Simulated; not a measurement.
Born–Oppenheimer molecular dynamics of BrCl2H3Si (7 atoms, charge 0, multiplicity 1). It starts at the highest image of a converged band, a first-order saddle point between two minima.

All numbers below come from RKS LDA/def2-SVP.

```yaml
ensemble: NVE (velocity Verlet)
time_step: 0.5 fs
steps_asked: 200
starting_velocities_drawn_for: 300 K
seed: 3560
```

First frame:

```xyz
7
Properties=species:S:1:pos:R:3
Si -0.019 -0.464 0.008
H -0.643 0.967 0.653
Cl -1.120 -0.645 -1.693
Cl -1.115 -1.297 1.570
H 1.195 -1.324 0.072
H 0.102 1.376 0.186
Br 1.600 1.387 -0.796
```

(1) What does the run give?

(2) What happens to the structure?

(3) How do temperature and energy run in time?

## Answers

(1) All steps were run.

```json
{
  "steps done": "200",
  "time covered": "100 fs",
  "mean temperature over the second half": "2056 K",
  "spread of the potential energy over the second half": "16.2 meV per atom",
  "mean potential energy of the second half above the start": "-162.1 meV per atom"
}
```

The conserved energy stayed within 0.11 meV per atom of its start (net change -0.066 meV per atom), so the integration is sound. The kinetic energy rose, since the run started high on the potential surface and went downhill. It ends in pieces (BrCl2HSi + H2), so much of that is their flight and rotation, not heat. A run of 0.1 ps of so small a system gives no equilibrium averages. The orbitals stay closed-shell, which can raise the energy where a bond breaks towards radicals; this wasn't checked here.

(2) Between its relaxed ends the band would form Si1–Br7, H2–H6 and break Si1–H2, H6–Br7. These pairs go: Si1–Br7 2.59 → 2.23 Å, H2–H6 0.97 → 0.79 Å, Si1–H2 1.69 → 6.65 Å, H6–Br7 1.79 → 6.59 Å. In the last frame they stand as after the step (other bonds may differ from the relaxed reactants and products). It ends as BrCl2HSi + H2. Pairs count as bonded within 1.25 times the sum of covalent radii (0.12 Å more for H–H). This is one draw of velocities; another would differ in detail.

(3) 
| time (fs) | T (K) | potential energy less start (eV) | conserved less start (meV/atom) |
| --- | --- | --- | --- |
| 0 | 300 | 0.000 | 0.00 |
| 8 | 166 | 0.087 | 0.03 |
| 16 | 101 | 0.129 | 0.05 |
| 24 | 353 | -0.034 | 0.06 |
| 32 | 740 | -0.284 | 0.00 |
| 40 | 1168 | -0.561 | -0.05 |
| 48 | 1502 | -0.778 | -0.06 |
| 56 | 1820 | -0.983 | -0.06 |
| 64 | 2049 | -1.131 | -0.07 |
| 72 | 2090 | -1.157 | -0.06 |
| 80 | 2159 | -1.202 | -0.06 |
| 88 | 2262 | -1.268 | -0.07 |
| 96 | 2213 | -1.237 | -0.07 |

Run time: 2.5 min on 2 threads of Intel(R) Xeon(R) Platinum 8488C (Sapphire Rapids), with other jobs on the host, peak memory 0.16 GiB.
